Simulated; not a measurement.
Input file for CH$_{5}$BGaN, SMILES `[GaH2][N]1BC1`:

```yaml
crystal:
  periodic: [false, false, false]
  atoms:
    - {symbol: Ga, position_ang: [-0.667234, 1.465814, -0.874726]}
    - {symbol: N, position_ang: [0.148845, -0.002128, -0.131094]}
    - {symbol: B, position_ang: [1.119910, -0.956870, -0.036568]}
    - {symbol: C, position_ang: [-0.022747, -0.971713, 0.992473]}
    - {symbol: H, position_ang: [0.045305, 2.076390, -2.120773]}
    - {symbol: H, position_ang: [-1.983133, 1.957735, -0.195805]}
    - {symbol: H, position_ang: [2.121066, -1.342364, -0.538294]}
    - {symbol: H, position_ang: [-0.863879, -1.658227, 0.908362]}
    - {symbol: H, position_ang: [0.101877, -0.568647, 1.996425]}
basis:
  gaussian: {orbitals: def2-TZVPP}
correlation: {method: ccsd_t}
output: {orbitals: {seedname: orbitals}}
```

```sh
$ dft run in.yaml --threads 4 --pin off --events-out ev --progress --plain
```

The program prints (abridged):

```
Functional definition: HF
1271 factors; integrals over basis functions are off by at most 1.0e-3 eV
mean field evaluation 1: about -55593.6889 eV, gradient 4.0e1 eV
mean field evaluation 2: about -55593.8474 eV, gradient 4.0e1 eV
mean field evaluation 4: about -55597.7614 eV, gradient 4.5e0 eV
mean field evaluation 8: about -55597.8286 eV, gradient 2.3e-1 eV
mean field -55597.82886781 eV, -2043.1825253301 hartree, gradient 3.9e-6 eV, S^2 0.000000; 0 other end points of the search recorded, 0 dependent functions left out
12 core orbitals not correlated: weight in the atoms' cores, before any rotation towards them, 1.000 or more for the frozen orbitals, at most 0.000 for the correlated occupied ones
reference -55597.82886781 eV, -2043.1825253301 hartree; 15, 15 occupied and 184, 184 virtual orbitals, 1271 factors
second order -19.00720351 eV of doubles, -0.00000000 eV of singles
cycle   1  -18.86652289 eV  change    1.4e-1 eV  update   1.1e-1
cycle   2  -19.50699537 eV  change   -6.4e-1 eV  update   3.4e-2
cycle   3  -19.62576085 eV  change   -1.2e-1 eV  update   1.7e-2
cycle   4  -19.61122637 eV  change    1.5e-2 eV  update   4.3e-3
cycle   5  -19.61172238 eV  change   -5.0e-4 eV  update   2.1e-3
cycle   6  -19.61186324 eV  change   -1.4e-4 eV  update   6.7e-4
cycle   7  -19.61157692 eV  change    2.9e-4 eV  update   2.8e-4
cycle   8  -19.61158363 eV  change   -6.7e-6 eV  update   1.2e-4
cycle   9  -19.61162730 eV  change   -4.4e-5 eV  update   4.2e-5
cycle  10  -19.61160960 eV  change    1.8e-5 eV  update   1.9e-5
perturbative correction -0.85012275 eV, -0.0312414349 hartree
Total energy: -55618.29060016 eV, -2043.9344801246 hartree
```

Hardware: 4 threads of a server CPU on a shared host. Wall time 25 s, peak host memory 3.1 GiB.

The correlation energy is -20.462 eV, 4.2 % of it from (T); the T1 diagnostic reads 0.0137.
